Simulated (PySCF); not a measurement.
The vertical singlet excitations below were computed for one of the candidates. Theory: TDDFT CAM-B3LYP/def2-SVPD, vertical, gas phase, core orbitals frozen in the response in PySCF 2.14.0, density-fitted response routines. Geometries: GFN2-xTB, one conformer each.

| state | E (eV) | λ (nm) | f |
| --- | --- | --- | --- |
| S1 | 4.32 | 286.7 | 0.0000 |
| S2 | 5.04 | 246.0 | 0.857 |
| S3 | 5.85 | 212.1 | 0.0009 |
| S4 | 6.46 | 192.0 | 0.016 |
| S5 | 6.81 | 181.9 | 0.021 |
| S6 | 7.03 | 176.3 | 0.016 |
| S7 | 7.16 | 173.1 | 0.0003 |
| S8 | 7.24 | 171.4 | 0.0000 |

Triplets computed (Tamm–Dancoff): 2.75, 3.85, 4.18 eV.

**Question.** Which candidate is it? All have the formula C5H9NSi.
A. `C=C(C#N)[C@H](C)[SiH3]`
B. `C=CC(=C)/C=N/[SiH3]`
C. `C=C/N=C/C(=C)[SiH3]`
D. `C1=CC1[Si@@H](N)C=C`

**Answer.** C. Its S1 lies at 4.32 eV; the nearest of the others has S1 at 3.72 eV. S1 is HOMO-1→LUMO (95%). Löwdin shares by element: HOMO carbon 56% or more, nitrogen 14% (atoms not listed hold the other 30%); LUMO carbon 53% or more, nitrogen 17% (atoms not listed hold the other 30%). At the same level the other candidates give, for their lowest levels:
- `C=C(C#N)[C@H](C)[SiH3]`: 5.95 eV (f 0.271); 6.61 eV (f 0.016); 7.07 eV (f 0.043); 7.13 eV (f 0.007); 7.16 eV (f 0.012); T1 3.59 eV; HOMO -9.02, LUMO -0.38 eV
- `C=C[Si@H](N)C1C=C1`: 5.52 eV (f 0.035); 6.19 eV (f 0.034); 6.37 eV (f 0.007); 6.41 eV (f 0.008); 6.47 eV (f 0.004); T1 3.70 eV; HOMO -7.93, LUMO 0.82 eV
- `C=CC(=C)/C=N/[SiH3]`: 3.72 eV (f 0.000); 5.11 eV (f 0.274); 5.71 eV (f 0.003); 6.20 eV (f 0.156); 6.32 eV (f 0.105); T1 2.99 eV; HOMO -8.15, LUMO -0.60 eV

Conformer computed: `[CH2:1]=[CH:2]/[N:3]=[CH:4]/[C:5](=[CH2:6])[SiH3:7]`: C1–C2–N3–C4 180°, N3–C4–C5–C6 180°.

Timing: 4 timed runs behind this (TDDFT CAM-B3LYP/def2-SVPD; inputs of 16 atoms) took 48 to 91 s of wall time each, on one thread of Arm Neoverse V2 or Intel Xeon at 2.5 GHz (where recorded). Some hosts were shared with other jobs.
